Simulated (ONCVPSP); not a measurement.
# Building the ONCV potential for uranium (U) (PBEsol, scalar-relativistic).

* Element: U (Z = 92)
* Generator: ONCVPSP 4.0.1
* Type: optimised norm-conserving Vanderbilt (ONCV)
* Functional: PBEsol
* Relativity: scalar-relativistic
* Frozen core: [Xe] 4f14 5d10
* Valence charge: 14
* Reference configuration: 5f3 6s2 6p6 6d1 7s1 7p1
* Partial waves: 6s+7s: rc 2.05 bohr, ncon 4, nbas 9, qcut 4.6 1/bohr, 2 projectors; 6p+7p: rc 3.25 bohr, ncon 5, nbas 8, qcut 4.4 1/bohr, 2 projectors; 6d: rc 3.45 bohr, ncon 4, nbas 9, qcut 5.4 1/bohr, 1 projector; 5f: rc 1.90 bohr, ncon 4, nbas 8, qcut 9.9 1/bohr, local
* Local potential: the f channel
* Core correction: polynomial model core, fcfact 0.35

All-electron outer shells of the reference configuration (PBEsol, scalar-relativistic, ld1.x):

| shell | level (eV) | outermost node (bohr) | outermost maximum (bohr) |
| --- | --- | --- | --- |
| 5p | -208.52 | 0.41 | 0.71 |
| 5d | -100.33 | 0.43 | 0.80 |
| 6s | -49.33 | 0.78 | 1.35 |
| 6p | -24.66 | 0.89 | 1.61 |
| 7s | -5.12 | 1.75 | 3.42 |
| 5f | -4.74 | 0.44 | 1.07 |
| 6d | -3.42 | 1.07 | 2.38 |
| 7p | -1.80 | 2.20 | 4.85 |

Calculated quality:

| Property | Result |
| --- | --- |
| Cutoffs needed | 35 Ha and 40 Ha (the cutoffs (Ha) at which the residual kinetic energy of the hardest occupied pseudo-wave falls to 1 and 0.1 mHa per electron) |
| Ghost test | ghosts flagged at negative energy: s at -56.7 eV, p at -4.0 eV; GHOST(+) flagged for d at 14.2 eV; a true bound ghost makes a file unfit for plane-wave use |
| Largest excitation error | +115 meV (all-electron minus pseudo) for 5f2 6s2 6p6 6d2 7s1 7p0, out of 4 test configurations |
| rms error of d²Exc/dni dnj | 4.47 mHa without and 0.88 mHa with the model core |

Generation and tests took about 6.5 s on one core of a shared server CPU.
